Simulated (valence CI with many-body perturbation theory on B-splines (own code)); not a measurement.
## Db: what each term of the Hamiltonian does

Computed by configuration interaction combined with many-body perturbation theory (CI+MBPT): five valence electrons over a frozen Dirac-Fock core [Rn] 5f14, radial functions for each j: 7 s, 7 p, 8 d, 6 f, 4 g, 1 h, with the one-electron correlation potential Σ1 (screened to all orders), the two-electron term Σ2, the three-electron term Σ3, Breit, model QED; selected single and double excitations, second order for the rest, scaled by the run's own slope (own B-spline code, finite nucleus).

With an open or low-lying d shell, typical errors are a few hundred cm⁻¹, and configurations can be misplaced against each other by 1,000 to 3,000. Among the levels kept, up to 1300 cm⁻¹ of a level comes from second order outside the variational space, and about a tenth of that is noise between levels of different J, which matters for small intervals.

Each rung adds one term. CI alone is the Dirac-Coulomb CI over the frozen core; QED comes last and gives the full result, which names the levels. Energies are above (6d3/2^3 7s^2) J=3/2 on the same rung, in cm⁻¹.

Levels are named by their leading jj configuration (3d3/2^4 stands for four electrons in 3d with j = 3/2), which in mixed levels can hold well under half, so a name can repeat and another be missing. Letters in brackets count levels of one name in rising energy.

```
                             Level  CI alone     Σ1     Σ2    Σ3  Breit   QED   Full
        (6d3/2^2 6d5/2 7s^2) J=5/2      3938  +1190   -288  -4.8    -74   +21   4783
        (6d3/2^2 6d5/2 7s^2) J=3/2      6618  +1251   -164   +27    -65   +15   7682
        (6d3/2^2 7s^2 7p1/2) J=5/2       689  +2323  +4608   -86   +180  +115   7828
        (6d3/2^2 6d5/2 7s^2) J=7/2      6428  +1633    -72   -19   -101   +31   7900
        (6d3/2^2 6d5/2 7s^2) J=1/2      7691  +1175   -595   +75    -73  -1.2   8272
        (6d3/2^2 6d5/2 7s^2) J=9/2      7802  +1658   +239   -39    -97   +33   9597
        (6d3/2^2 7s^2 7p1/2) J=3/2      6379  +2628  +3448  -153   +144   +78  12524
    (6d3/2 6d5/2^2 7s^2) J=5/2 [a]     11401  +2449    -86   +20   -130   +37  13691
    (6d3/2 6d5/2^2 7s^2) J=7/2 [a]     11126  +2630   +350   -36   -129   +46  13988
        (6d3/2^2 7s^2 7p1/2) J=1/2      7544  +2787  +3488   +47   +108   +56  14028
    (6d3/2 6d5/2^2 7s^2) J=3/2 [a]     12194  +2929   +226   +30   -143   +39  15276
        (6d3/2 6d5/2^2 7s^2) J=9/2     12612  +2797   +232   -49   -145   +52  15498
(6d3/2 6d5/2 7s^2 7p1/2) J=5/2 [a]      7894  +3836  +4275  -109    +80  +115  16092
        (6d3/2 6d5/2^2 7s^2) J=1/2     13530  +2799    -40   +63   -139  -3.0  16210
    (6d3/2 6d5/2 7s^2 7p1/2) J=7/2      7706  +3967  +4546  -150    +83  +135  16288
(6d3/2 6d5/2 7s^2 7p1/2) J=3/2 [a]      8941  +3496  +3860   -35    +68   +70  16400
    (6d3/2 6d5/2 7s^2 7p1/2) J=1/2      9271  +3414  +3646   -40    +59   +70  16420
    (6d3/2 6d5/2^2 7s^2) J=5/2 [b]     14909  +3133   +122   +22   -160   +41  18067
(6d3/2 6d5/2 7s^2 7p1/2) J=5/2 [b]     11957  +3667  +3191   +16    +54   +51  18938
```

The middle columns are the shifts that each term adds.

Problem. How does the ionisation energy move along the ladder, and which term matters most?

Solution. CI alone 6.3854, + Σ1 7.0149, + Σ2 7.0535, + Σ3 7.0294, + Breit 7.0385, + QED 7.0567 eV. The largest step is Σ1, 0.6294 eV. NIST lists 6.8 ± 0.5 eV (theoretical).

Time and hardware: the calculation behind this took 18 min of wall time on one thread of Intel Xeon at 2.3 GHz. The host was shared, so the time is rough.
